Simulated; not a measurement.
Reaction (formal exchange of groups at a C–C bond): `CC(C)[Te]B(O)O` + `C=NC=N` → `C=NC(C)=N` + `CC[Te]B(O)O`

Computed with an electronic-structure code on PBE0-D4/def2-TZVP structures; ΔE is electronic, products minus reactants. CCSD(T)/CBS adds triple-zeta CCSD(T) − MP2 to the extrapolated MP2 energy (def2 sets, frozen cores). DFT in def2-TZVPP. def2 core potentials past Kr. For Te outer-core shells are correlated without core-valence functions, which leaves a few kJ/mol of doubt a bond. One conformer a species, not always the lowest.

`CC(C)[Te]B(O)O`:

Cartesian coordinates in Å:
```
C 0.350 -1.507 0.555
C 0.065 -0.066 0.916
C -0.415 0.098 2.344
Te -1.422 0.801 -0.416
B -0.109 0.963 -2.143
O -0.528 1.443 -3.349
O 1.185 0.574 -2.009
H 0.717 -1.600 -0.467
H 1.116 -1.911 1.229
H -0.546 -2.125 0.658
H 0.949 0.548 0.739
H 0.334 -0.308 3.033
H -1.347 -0.446 2.517
H -0.580 1.146 2.603
H -1.451 1.697 -3.386
H 1.680 0.694 -2.827
```

`C=NC=N`:

```xyz
8

C     1.063   -0.800    0.476
N     0.501   -0.113   -0.425
C    -0.740    0.457   -0.087
N    -1.424    1.167   -0.869
H     0.626   -0.955    1.471
H     2.025   -1.265    0.271
H    -1.116    0.259    0.926
H    -0.934    1.251   -1.762
```

`C=NC(C)=N`:

Z-matrix (Å, degrees):
```
C
C 1 1.493
H 1 1.088 2 109.5
H 1 1.092 2 110.0 3 121.0
H 1 1.094 2 110.4 3 -121.0
N 2 1.404 1 113.8 3 -176.3
N 2 1.268 1 121.5 3 -0.5
C 6 1.259 2 120.1 1 -112.2
H 7 1.020 2 110.6 1 -178.3
H 8 1.096 6 123.1 2 2.0
H 8 1.089 6 119.3 2 -177.9
```

`CC[Te]B(O)O`:

```xyz
13

C    -0.326   -1.586   -0.952
C    -1.300   -0.588   -0.359
Te   -0.826    1.474   -0.790
B     0.820    1.620    0.628
O     1.194    0.614    1.470
O     1.491    2.796    0.657
H     0.692   -1.438   -0.582
H    -0.625   -2.611   -0.709
H    -0.285   -1.493   -2.038
H    -1.390   -0.681    0.726
H    -2.304   -0.724   -0.763
H     0.663   -0.181    1.399
H     2.196    2.797    1.313
```

```
         species  PBE0-D4 energy (Eh)
`CC(C)[Te]B(O)O`           -562.99133
        `C=NC=N`           -187.92919
     `C=NC(C)=N`           -227.21925
   `CC[Te]B(O)O`           -523.70822
```

(1) Work out ΔE.

Largest T1 diagnostic among the species: 0.014.

Answers

(1) ΔE = (-227.21925) + (-523.70822) − (-562.99133) − (-187.92919) = -0.00695 Eh = -18.2 kJ/mol. CCSD(T)/CBS gives -12.7 kJ/mol.

In def2-TZVPP, CCSD(T) changes the Hartree–Fock value by +5.2 kJ/mol (the triples alone add +1.4 kJ/mol) and MP2 changes it by +5.2 kJ/mol.

Wall-clock times of runs on species here (8 to 16 atoms): PBE0-D4/def2-TZVPP single point (4 runs), 1.2 to 6.5 s each on 2 to 4 threads, plus one NVIDIA H100 GPU for 2 of the runs; PBE0-D4/def2-TZVP relaxation (4 runs), 16 to 32 s each on 2 to 4 threads, plus one NVIDIA H100 GPU for 2 of the runs; CCSD(T)/def2-TZVPP single point (4 runs), 13 to 32 s each on 2 to 4 threads, plus one NVIDIA H100 GPU for 2 of the runs; PBE0-D4/def2-TZVP vibrational analysis (2 runs), 77 s to 2.9 min each on 2 to 3 threads, plus one NVIDIA H100 GPU for one of the runs. They ran on AMD EPYC 7R13 or Intel Xeon 6975P-C (where recorded). Some hosts and some GPUs were shared with other jobs. The program was a development build.
